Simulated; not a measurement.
Values are calculated unless marked as measured or tabulated.
Species: Ra. Configuration: [Rn] 7s2.

Level of theory: scalar-relativistic Kohn-Sham, exchange-only LDA, spin-polarised, spherical densities, finite nucleus; Fermi nuclear charge, rms radius 5.7211 fm (a radial shooting solver on a logarithmic mesh with Libxc functionals).

Energy parts (eV):
total: -678677.66
kinetic: 783740.03
electron-nucleus: -1706845.83
Hartree: 255696.73
exchange: -11268.58

Orbitals (lengths in bohr, moments of r in powers of bohr):
| orbital | occ. | eigenvalue (eV) | <r^4> | <r^2> |
|---|---|---|---|---|
| 1s | 2 | -104038.6 | 2.480e-07 | 0.0002967 |
| 2s | 2 | -19121.91 | 0.00003469 | 0.004458 |
| 2p | 6 | -16127.66 | 0.00003026 | 0.003898 |
| 3s | 2 | -4741.720 | 0.001230 | 0.02858 |
| 3p | 6 | -3900.141 | 0.001422 | 0.03015 |
| 3d | 10 | -3115.936 | 0.001093 | 0.02503 |
| 4s | 2 | -1161.007 | 0.02562 | 0.1337 |
| 4p | 6 | -885.4500 | 0.03498 | 0.1546 |
| 4d | 10 | -590.2906 | 0.04495 | 0.1703 |
| 4f | 14 | -271.0380 | 0.05770 | 0.1773 |
| 5s | 2 | -240.6919 | 0.5056 | 0.5984 |
| 5p | 6 | -158.0939 | 0.8469 | 0.7659 |
| 5d | 10 | -67.8066 | 1.990 | 1.133 |
| 6s | 2 | -33.8870 | 14.37 | 3.140 |
| 6p | 6 | -15.5500 | 38.79 | 5.015 |
| 7s | 2 | -2.6398 | 1122 | 26.59 |
| 6d | 0 | -0.6114 | 1752 | 27.39 |
| 7p | 0 | -0.5269 | 8205 | 67.63 |

The highest occupied level is 7s at -2.640 eV. The density falls to 0.001 e/bohr^3 at r = 5.51 bohr. Summed over all electrons, <r^2> = 112.6 bohr^2, which gives a Langevin (diamagnetic) susceptibility term of -89.2 x 10^-6 cm^3/mol. The electron density at the nucleus is 4.827e+06 e/bohr^3 (large components only).

Time and hardware: the run behind this took 5.9 s on one thread (processor not recorded).
